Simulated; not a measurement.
Isolated molecules relaxed with PBE0-D4/def2-TZVP; ΔE leaves out vibrations. CCSD(T)/CBS is the MP2 limit (def2-TZVPP, def2-QZVPP) plus CCSD(T) − MP2 in def2-TZVPP, frozen cores. Functionals use def2-TZVPP. HSE06 is defined as in plane-wave codes. def2 core potentials past Kr. For Hf, I outer-core shells are correlated without core-valence functions, which leaves a few kJ/mol of doubt a bond. One conformer a species, not always the lowest.

`CC(O)(Cl)I` + `[NH2][Hf]([F])([F])[F]` → `C[NH][Hf]([F])([F])[F]` + `OC(Cl)I`  (substitution at a C–C bond)

```csv
level,ΔE (kJ/mol),difference from CCSD(T)/CBS
LDA (SPW92),61.6,-2.2
BLYP-D4,53.8,-10.0
ωB97X-V,58.3,-5.5
ωB97M-V,62.0,-1.8
B2PLYP,55.8,-8.0
PBE0,54.4,-9.4
HSE06,54.2,-9.6
LC-ωPBE,57.0,-6.8
SCS-MP2/def2-TZVPP,60.2,-3.6
HF/def2-QZVPP,50.9,-12.9
CCSD(T)/CBS,63.8,0
```

Largest T1 diagnostic among the species: 0.016.

From BLYP to BHLYP (50 % exact exchange), in def2-TZVPP and without D4, ΔE moves by +6.4 kJ/mol. Leaving LDA and LC-ωPBE aside and taking each functional with its dispersion term where it has one, the values, not all of them listed here, spread over 9.8 kJ/mol, from BLYP-D4 to B97M-V. LDA lies +9.8 kJ/mol from PBE without D4. At CCSD(T), def2-SVP lies −6.9 kJ/mol from the extrapolated value and def2-TZVPP −4.2 kJ/mol.

CCSD(T)/CBS has its own doubt, a few kJ/mol and more with outer-core shells, so smaller differences from it don't rank the levels.

Wall-clock times of runs on species here (6 to 10 atoms): BLYP-D4/def2-TZVPP single point (4 runs), 1.2 to 2.4 s each; CCSD(T)/def2-SVP single point (4 runs), 4.2 to 21 s each; MP2/def2-QZVPP single point (4 runs), 9.5 to 23 s each; CCSD(T)/def2-TZVPP single point (4 runs), 1.8 to 9 min each. They ran on 2 to 4 threads of various Arm Neoverse and Intel Xeon processors. The hosts were shared with other jobs. The program was a development build.
